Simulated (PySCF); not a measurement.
FSr, doublet, geometry from GFN2-xTB (such geometries of metal compounds can be far from the true shape) (the spin is typed, not shown lowest) (core potentials on Sr). Base run: DF-TPSS/def2-TZVPD run with PySCF.

Input for PySCF:
```python
from pyscf import gto, scf, dft
import numpy

mol = gto.Mole()
mol.atom = '''
    Sr   -0.00000000   -0.00000000   -0.37145718
    F     0.00000000    0.00000000    1.56837475
'''
mol.basis = 'def2-tzvpd'
mol.ecp = {'Sr': 'def2-tzvpd'}
mol.spin = 1
mol.verbose = 4
mol.build()
print('smallest overlap eigenvalue', numpy.linalg.eigvalsh(mol.intor('int1e_ovlp'))[0])

mf = dft.UKS(mol)
mf.xc = 'tpss'
mf = mf.density_fit(auxbasis='def2-universal-jkfit')
mf.kernel()
```

Each row names what was changed in the base input (with any setting that the change needs). In the `remove_linear_dep_` rows, `lindep`, which decides whether the removal is switched on, was set to the same value as `threshold`, as in `scf.addons.remove_linear_dep_(mf, threshold=1e-2, lindep=1e-2)`.

```json
[
 {"change": "base", "ΔE vs base (mEh)": "0.000", "basis functions": "73", "orbitals kept": "73", "dipole (D)": "2.34", "SCF cycles": "10", "outcome": "converged"},
 {"change": "remove_linear_dep_ threshold = 1e-6", "ΔE vs base (mEh)": "0.000", "basis functions": "73", "orbitals kept": "73", "dipole (D)": "2.34", "SCF cycles": "10", "outcome": "converged"},
 {"change": "remove_linear_dep_ threshold = 1e-8", "ΔE vs base (mEh)": "0.000", "basis functions": "73", "orbitals kept": "73", "dipole (D)": "2.34", "SCF cycles": "10", "outcome": "converged"},
 {"change": "remove_linear_dep_ threshold = 1e-5", "ΔE vs base (mEh)": "0.000", "basis functions": "73", "orbitals kept": "73", "dipole (D)": "2.34", "SCF cycles": "10", "outcome": "converged"},
 {"change": "remove_linear_dep_ threshold = 1e-2", "ΔE vs base (mEh)": "-", "basis functions": "73", "orbitals kept": "-", "dipole (D)": "-", "SCF cycles": "50", "outcome": "not converged"},
 {"change": "remove_linear_dep_ threshold = 1e-4", "ΔE vs base (mEh)": "0.000", "basis functions": "73", "orbitals kept": "73", "dipole (D)": "2.34", "SCF cycles": "10", "outcome": "converged"},
 {"change": "cart = on", "ΔE vs base (mEh)": "-1.200", "basis functions": "82", "orbitals kept": "82", "dipole (D)": "2.33", "SCF cycles": "10", "outcome": "converged"},
 {"change": "remove_linear_dep_ threshold = 1e-3", "ΔE vs base (mEh)": "0.000", "basis functions": "73", "orbitals kept": "73", "dipole (D)": "2.34", "SCF cycles": "10", "outcome": "converged"}
]
```

Open shells are given as the SCF converged; they aren't shown to be the lowest states, and a large step between rows can be another state.
